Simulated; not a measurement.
Input (wB97M-V/def2-TZVPD):

Input:
```yaml
crystal:
  periodic: [false, false, false]
  atoms:
    - {symbol: Si, position_ang: [-0.00000000, -0.00000000, -0.10099473]}
    - {symbol: H, position_ang: [0.00000000, 0.00000000, 1.41392619]}
basis:
  gaussian:
    orbitals: def2-TZVPD
hamiltonian:
  xc: {name: wB97M-V}
total_charge: 1
output: {forces: true}
```

End of the output:

```
335 factors; their error is unknown
integrals: 0.04 GiB planned
106 factors; integrals over basis functions are off by at most 1.3e-4 eV
mean field: 0.13 GiB planned
mean field evaluation 1: about -7882.2822 eV, gradient 1.0e1 eV
mean field evaluation 2: about -7882.6283 eV, gradient 2.0e0 eV
mean field evaluation 4: about -7882.6400 eV, gradient 6.6e-2 eV
mean field evaluation 8: about -7882.6422 eV, gradient 3.8e-4 eV
mean field -7882.64220283 eV, -289.6817579071 hartree, gradient 3.3e-5 eV, S^2 0.000000; 0 other end points of the search recorded, 0 dependent functions left out
the calculation of the forces begins
reference -7882.64223455 eV, -289.6817590728 hartree; 7, 7 occupied and 45, 45 virtual orbitals, 335 factors
Total energy: -7882.64223455 eV, -289.6817590728 hartree
Atom 0 at    -0.000000    -0.000000    -0.100995 Å, force     0.000000     0.000000     0.137992 eV/Å
Atom 1 at     0.000000     0.000000     1.413926 Å, force     0.000000     0.000000    -0.137992 eV/Å
Dipole moment:     0.000000    -0.000000     0.019214 e Å
```
